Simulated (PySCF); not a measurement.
# HAt⁺: frontier orbitals

PBE at R = 1.727 Å; PySCF, scalar-relativistic core potentials, basis sets H cc-pVDZ, At cc-pVDZ-PP with ECP60. State: ²Π (doublet), unpaired electrons π ↑. Only the outer orbitals are listed, counted within each symmetry, core potentials removing the inner ones.

```tsv
spin	orbital	occ.	ε (eV)	on H (%)	main shells (%)
α	4σ	1	-28.02	3	96 At s
α	5σ	1	-17.42	36	60 At p, 36 H s
α	3π	1	-15.11	0	100 At p
α	3π	1	-13.98	0	100 At p
α	6σ	0	-8.87	57	57 H s, 37 At p
α	7σ	0	-0.66	16	56 At s, 26 At d, 16 H s
α	4π	0	0.77	3	96 At d
β	4σ	1	-27.39	4	96 At s
β	5σ	1	-17.22	39	57 At p, 39 H s
β	3π	1	-13.63	0	100 At p
β	3π	0	-13.71	0	100 At p
β	6σ	0	-8.71	54	54 H s, 40 At p
β	7σ	0	-0.09	23	51 At s, 24 At d, 22 H s
```

Q: Which are the highest filled and the lowest empty level, where do they sit, and how wide is the gap?

A: Highest filled β 3π at -13.63 eV (in %: 100 At p); lowest empty β 3π at -13.71 eV (in %: 100 At p); the gap at PBE is -0.08 eV. Both belong to one degenerate shell, split only by its one-sided filling, so this is no excitation gap.

- bond order (Mayer): 0.97
- ⟨S²⟩: 0.751
- charge on H (Mulliken, basis-dependent): 0.17
- charge on H (Löwdin, basis-dependent): 0.12
- dipole moment (positive dipole points towards At; it is taken about the centre of mass and depends on that origin): -0.86 D

Spin–orbit coupling is left out, which matters for elements this heavy, above all for dissociation energies. Counting both spins, an empty level lies below a filled one in this solution, because spin and occupation are held. The state is the lowest determinant that a PBE0 search found; another state may lie lower at other levels.
